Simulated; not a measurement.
Ideal-gas functions of H3InO3 (`[OH][In]([OH])[OH]`) at 400 K and 1 bar, from a frequency run at PBE0-D4/def2-TZVP.

Molar mass 165.84 g/mol, point group C3h (symmetry number 3), electronic degeneracy 1, moments of inertia 102.79, 102.846, 205.636 u Å². Harmonic wavenumbers (cm⁻¹, unscaled): 111, 111, 144, 282, 301, 301, 591, 621, 621, 822, 844, 844, 3883, 3883, 3884.

Use S(trans) = R[1.5 ln M + 2.5 ln T − 1.1517]; rotational temperatures θ = 24.2544 K / I; S(rot) = R[ln(√π/σ · √(T³/θAθBθC)) + 1.5]; for each mode x = 1.438777 ν̃/T, S = R[x/(eˣ − 1) − ln(1 − e⁻ˣ)] and H = RT x/(eˣ − 1); 1 cm⁻¹ = 0.0119627 kJ/mol; R = 8.31446 J/(mol·K).

Task: By hand: the entropy, in J/(mol·K).

Result: Translation 178.7. Rotation: θ = 0.236, 0.2358, 0.1179 K, giving 103.7. Vibration, mode by mode: 16.00, 16.00, 13.88, 8.54, 8.05, 8.05, 3.45, 3.17, 3.17, 1.79, 1.68, 1.68, 0.00, 0.00, 0.00, in all 85.5. Electronic 0.0. Sum 367.9 J/(mol·K).

Task: By hand: H − E and G − E in kJ/mol, counted from the electronic energy.

Result: Zero-point energy ½ × 17243 × 0.0119627 = 103.1; thermal vibration 17.9; translation, rotation and pV give 4 RT = 13.3. H − E = 134.3 kJ/mol, and G − E = 134.3 − 400 × 367.9/1000 = -12.9 kJ/mol.

Vibration gives 23 % of the entropy, 45.9 J/(mol·K) of it from the modes under 150 cm⁻¹: soft modes count most, and the harmonic formula is weakest for them. The sum counts one conformer and one mirror image; others add a mixing term.

Wall-clock times of runs on this molecule (7 atoms): PBE0-D4/def2-TZVP relaxation, 26 s; PBE0-D4/def2-TZVP vibrational analysis, 4.6 min. They ran on 2 threads (processor not recorded). The program was a development build.
